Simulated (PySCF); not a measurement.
## NMR data sheet: C$_{7}$H$_{12}$BNO

- Formula: C7H12BNO
- SMILES: COC[BH2-][n+]1ccccc1
- InChI: InChI=1S/C7H12BNO/c1-10-7-8-9-5-3-2-4-6-9/h2-6H,7-8H2,1H3
- Point group of the computed structure: C1
- Carbon signals: 5
- Proton signals: 6

Mapped SMILES: `[CH3:1][O:2][CH2:3][BH2-:4][n+:5]1[cH:6][cH:7][cH:8][cH:9][cH:10]1`; H(Xn) means a hydrogen on atom n.

[PySCF: PBE0-D3(BJ)/def2-SVP geometry; σ from GIAO-KT2/pcSseg-1; fast rotation and ring inversion assumed for equivalent nuclei; one conformer; no solvent; relativity neglected]

Shifts are taken against calculated references (same method and geometry level): TMS for $^{1}$H and $^{13}$C; BF3·OEt2 for $^{11}$B; $^{15}$N vs NH3; $^{17}$O against H2O.

```tsv
carbon	δC, type	δH (multiplicity)	HMBC from (2–3 bonds)	span of the C tensor (ppm)
C1	62.7, CH3	3.27 (s)	H(C3)	95
C3	75.9, CH2	2.98 (t)	H(C1), H(B4)	84
C6/C10	142.3, CH	8.76 (d)	H(C6)/H(C10), H(C8), H(C7)/H(C9), H(B4)	192
C7/C9	118.6, CH	6.98 (m)	H(C6)/H(C10), H(C8), H(C7)/H(C9)	207
C8	130.5, CH	7.41 (t)	H(C6)/H(C10), H(C7)/H(C9)	231
```

Other nuclei:
```tsv
atoms	nucleus	environment	δ (ppm)	σ (ppm)
H(B4)	$^{1}$H	hydrogen on a boron bonded to C, N	3.15	28.03
B4	$^{11}$B	boron bonded to C, N, 2 H	-9.6	109.5
N5	$^{15}$N	donor nitrogen of a Lewis adduct	276.1	-11.8
O2	$^{17}$O	ether oxygen	35.1	295.5
```

δC 142.3: aromatic CH next to a ring nitrogen; the adjacent pyridine-type nitrogen withdraws density from it. δC 130.5, 118.6: aromatic CH. δC 75.9: sp3 CH2 bonded to B and O; pulled downfield by the heteroatom. δC 62.7: methyl carbon bonded to O; deshielded by the electronegative neighbour. δH 8.76: hydrogen on an aromatic CH next to a ring nitrogen; ring current plus the neighbouring ring nitrogen.

Hydrogens on boron are broadened and split by $^{11}$B (spin 3/2, 80 %) and 10B (spin 3). A carbon bonded to boron is broadened by the quadrupolar boron nucleus and is often missing from a measured spectrum. Shifts are as computed. Against solution values, carbons near 30 ppm lie about +2 ppm off and those near 130 ppm about -5 ppm. Of 1309 compounds with measured shifts, 239 miss one by over three times the rms of a fit or turn the order of signals round; such compounds aren't used in these exercises. Experimental scales use liquid or dissolved standards, which lie at an offset from isolated NH3 (liquid NH3: subtract about 20 ppm) and H2O (liquid H2O: subtract about 36 ppm). Unscaled 15N shifts of sp2 nitrogen come out 20 to 40 ppm too high even then. Multiplicities follow the n + 1 count of equivalent neighbours, as no J values were calculated; m marks all less simple cases, F and P coupling included.

Timing: the KT2/pcSseg-1 NMR shielding run behind this (22 atoms in its input) needed 65 s on one thread of Arm Neoverse V2, with a peak memory of 0.94 GiB. The host was shared with other jobs.
